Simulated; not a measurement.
Cd+, 47 electrons, occupied as [Kr] 4d10 5d1 (not the ground configuration).

Calculated with a radial shooting solver on a logarithmic mesh with Libxc functionals: Dirac Kohn-Sham, Wu-Cohen GGA, spin-unpolarised, spherical densities, point nucleus; open shells fill j = l - 1/2 first.

Energy parts (eV):
| part | energy |
|---|---|
| total | -152235.697 |
| kinetic | 159638.255 |
| electron-nucleus | -368770.282 |
| Hartree | 61076.323 |
| exchange-correlation | -4179.993 |

Orbitals (lengths in bohr, moments of r in powers of bohr; r(max) is where P^2 peaks):
\begin{tabular}{lrrrr}
orbital & occ. & eigenvalue (eV) & r(max) & <r^2> \\ \hline
1s1/2 & 2 & -26519.53 & 0.01968 & 0.001250 \\
2s1/2 & 2 & -3947.419 & 0.1114 & 0.02038 \\
2p1/2 & 2 & -3676.513 & 0.08596 & 0.01520 \\
2p3/2 & 4 & -3484.015 & 0.09030 & 0.01652 \\
3s1/2 & 2 & -746.5483 & 0.3241 & 0.1469 \\
3p1/2 & 2 & -637.9023 & 0.3104 & 0.1421 \\
3p3/2 & 4 & -603.5339 & 0.3205 & 0.1510 \\
3d3/2 & 4 & -410.9666 & 0.2641 & 0.1319 \\
3d5/2 & 6 & -403.9833 & 0.2669 & 0.1345 \\
4s1/2 & 2 & -119.4041 & 0.7955 & 0.8765 \\
4p1/2 & 2 & -84.5685 & 0.8287 & 1.010 \\
4p3/2 & 4 & -78.7267 & 0.8537 & 1.079 \\
4d3/2 & 4 & -25.6011 & 0.9744 & 1.857 \\
4d5/2 & 6 & -24.8832 & 0.9851 & 1.909 \\
5d3/2 & 1 & -4.1172 & 5.195 & 37.71 \\
5d5/2 & 0 & -4.0967 & 5.226 & 38.08 \\
\end{tabular}

The highest occupied level is 5d3/2 at -4.117 eV. Summed over all electrons, <r^2> = 67.33 bohr^2, which gives a Langevin (diamagnetic) susceptibility term of -53.3 x 10^-6 cm^3/mol.

Run time: the run behind this needed 0.2 s (wall time) on one thread (processor not recorded).
